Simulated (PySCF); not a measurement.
Ground-state electric properties of a mixed set of molecules.

All values: B3LYP/def2-SVPD (PySCF) at PBE0-D3(BJ)/def2-SVP geometries, gas phase, one conformer each. Core orbitals are frozen in the response; Δα² is half the sum of the squared differences of the principal polarisabilities. The calculation is non-relativistic, for germanium too.

Question: Rank by polarisability anisotropy Δα, lowest first.
A. `[CH2:1]=[C:2]([C:3]#[C:4][CH3:5])[O:6][CH3:7]` with C1–C2–O6–C7 0°
B. `[F:1][CH:2]([F:3])[C:4]1=[CH:5][GeH2:6][CH:7]=[CH:8]1` with F1–C2–C4–C5 127°
C. `[OH:1][CH2:2][CH:3]1[CH:4]=[CH:5][CH:6]=[CH:7]1` with H–O1–C2–C3 42°, O1–C2–C3–C4 55°
D. `[CH:1]#[C:2][C:3](=[CH2:4])[O:5][CH2:6][CH3:7]` with C2–C3–O5–C6 180°, C3–O5–C6–C7 180°
E. `[CH3:1][CH:2]=[C:3]=[CH:4][C:5]([CH3:6])=[O:7]` with C3–C4–C5–C6 2°

Answer: C (3.55 Å³), B (5.91 Å³), D (6.30 Å³), A (8.76 Å³), E (9.35 Å³).

Question: Rank by dipole moment, highest first.
A. `[CH:1]#[C:2][C:3](=[CH2:4])[O:5][CH2:6][CH3:7]` with C2–C3–O5–C6 180°, C3–O5–C6–C7 180°
B. `[F:1][CH:2]([F:3])[C:4]1=[CH:5][GeH2:6][CH:7]=[CH:8]1` with F1–C2–C4–C5 127°
C. `[CH3:1][CH:2]=[C:3]=[CH:4][C:5]([CH3:6])=[O:7]` with C3–C4–C5–C6 2°
D. `[CH:1]#[C:2][CH2:3][CH2:4][C:5]([CH3:6])=[O:7]` with C2–C3–C4–C5 180°, C3–C4–C5–C6 180°
E. `[O:1]=[CH:2][O:3]/[CH:4]=[CH:5]/[F:6]` with O1–C2–O3–C4 0°, C2–O3–C4–C5 0°
F. `[CH2:1]=[C:2]([C:3]#[C:4][CH3:5])[O:6][CH3:7]` with C1–C2–O6–C7 0°

Answer: C (4.32 D), D (2.70 D), B (2.14 D), E (1.89 D), A (1.25 D), F (0.12 D).

Question: Rank by mean static polarisability, lowest first.
A. `C=C(C#CC)OC`
B. `C#CC(=C)OCC`
C. `O=CO/C=C/F`
D. `OCC1C=CC=C1`
E. `FC(F)C1=[CH][GeH2][CH]=C1`
F. `C#CCCC(C)=O`

Answer: C (6.77 Å³), D (10.78 Å³), F (11.09 Å³), B (11.89 Å³), A (12.39 Å³), E (13.09 Å³).

All values together:

| SMILES | formula | μ (D) | HOMO (eV) | LUMO (eV) | α (Å³) | Δα (Å³) | electrons | α per electron (Å³) | ΔSCF removal energy (eV) |
| --- | --- | --- | --- | --- | --- | --- | --- | --- | --- |
| C=C(C#CC)OC | C6H8O | 0.12 | -6.22 | -0.52 | 12.39 | 8.76 | 52 | 0.238 | 8.28 |
| C#CC(=C)OCC | C6H8O | 1.25 | -6.49 | -0.79 | 11.89 | 6.30 | 52 | 0.229 | 8.63 |
| CC=C=CC(C)=O | C6H8O | 4.32 | -6.92 | -1.68 | 12.28 | 9.35 | 52 | 0.236 | 9.03 |
| FC(F)C1=[CH][GeH2][CH]=C1 | C5H6F2Ge | 2.14 | -6.96 | -1.99 | 13.09 | 5.91 | 86 | 0.152 | 9.03 |
| O=CO/C=C/F | C3H3FO2 | 1.89 | -7.34 | -1.23 | 6.77 | 3.77 | 46 | 0.147 | 9.90 |
| OCC1C=CC=C1 | C6H8O | 1.67 | -6.39 | -1.17 | 10.78 | 3.55 | 52 | 0.207 | 8.58 |
| C#CCCC(C)=O | C6H8O | 2.70 | -7.17 | -0.94 | 11.09 | 5.84 | 52 | 0.213 | 9.81 |

Conformers: `[CH2:1]=[C:2]([C:3]#[C:4][CH3:5])[O:6][CH3:7]` with C1–C2–O6–C7 0°; `[CH:1]#[C:2][C:3](=[CH2:4])[O:5][CH2:6][CH3:7]` with C2–C3–O5–C6 180°, C3–O5–C6–C7 180°; `[CH3:1][CH:2]=[C:3]=[CH:4][C:5]([CH3:6])=[O:7]` with C3–C4–C5–C6 2°; `[F:1][CH:2]([F:3])[C:4]1=[CH:5][GeH2:6][CH:7]=[CH:8]1` with F1–C2–C4–C5 127°; `[O:1]=[CH:2][O:3]/[CH:4]=[CH:5]/[F:6]` with O1–C2–O3–C4 0°, C2–O3–C4–C5 0°; `[OH:1][CH2:2][CH:3]1[CH:4]=[CH:5][CH:6]=[CH:7]1` with H–O1–C2–C3 42°, O1–C2–C3–C4 55°; `[CH:1]#[C:2][CH2:3][CH2:4][C:5]([CH3:6])=[O:7]` with C2–C3–C4–C5 180°, C3–C4–C5–C6 180°.

Q: By how much does the ΔSCF value exceed −ε(HOMO) over the species that have both?

A: By 2.06 to 2.63 eV, 2.25 eV on average, over 7 species.

Run times: 7 timed runs behind this (TDDFT B3LYP/def2-SVPD; inputs of 9 to 15 atoms) took 34 s to 5.2 min of wall time each (median 70 s), on one thread of Intel Xeon at 2.5 GHz (where recorded). Some hosts were shared with other jobs.
